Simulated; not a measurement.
C2H8SSi2 (`C[SiH]([SiH3])C=S`). Total charge 0; spin multiplicity 1. The geometry is a stationary point of PBE0-D4/def2-TZVP. It is one conformer, not always the lowest.

```xyz
13

C     0.436    1.055    1.450
Si    0.541   -0.271    0.143
Si   -0.292    0.439   -1.934
C    -0.486   -1.776    0.609
S    -1.631   -1.767    1.747
H     1.020    1.930    1.157
H    -0.601    1.359    1.601
H     0.820    0.682    2.402
H     1.944   -0.739   -0.059
H    -1.696    0.904   -1.779
H     0.527    1.562   -2.470
H    -0.263   -0.680   -2.914
H    -0.319   -2.700    0.046
```

Q: What is the dipole moment at PBE/def2-TZVPP? (Best estimate.)

A: The calculation gave: 1.49 D, with components (1.19, 0.73, -0.51) D in this frame, pointing from negative to positive charge.

Q: And with r2SCAN, B3LYP, ωB97M-V? (An estimate is asked.)

A: The calculation gave: r2SCAN 1.62 D, B3LYP 1.50 D, ωB97M-V 1.41 D.

Q: Give the Mulliken charges with PBE, ωB97M-V, B3LYP in def2-TZVPP. (Estimate.)

A: The calculation gave: 
```csv
atom,PBE,ωB97M-V,B3LYP
C1,-0.36,-0.44,-0.38
Si2,0.25,0.25,0.32
Si3,0.09,0.04,0.14
C4,-0.08,-0.18,-0.13
S5,-0.17,-0.12,-0.17
H6,0.11,0.12,0.11
H7,0.12,0.13,0.12
H8,0.11,0.13,0.11
H9,-0.07,-0.02,-0.08
H10,-0.04,-0.01,-0.05
H11,-0.04,-0.02,-0.06
H12,-0.04,-0.02,-0.05
H13,0.11,0.14,0.13
```

B3LYP here is the variant with VWN-RPA as its local correlation; programs differ in this.

Computed with an electronic-structure code.

Wall-clock times of runs on this molecule (13 atoms): PBE0-D4/def2-TZVPP single point, 3.9 s; wB97M-V/def2-TZVPP single point, 15 s; PBE0-D4/def2-TZVP relaxation, 46 s. They ran on 4 threads of Arm Neoverse V2. The hosts were shared, and the program was a development build.
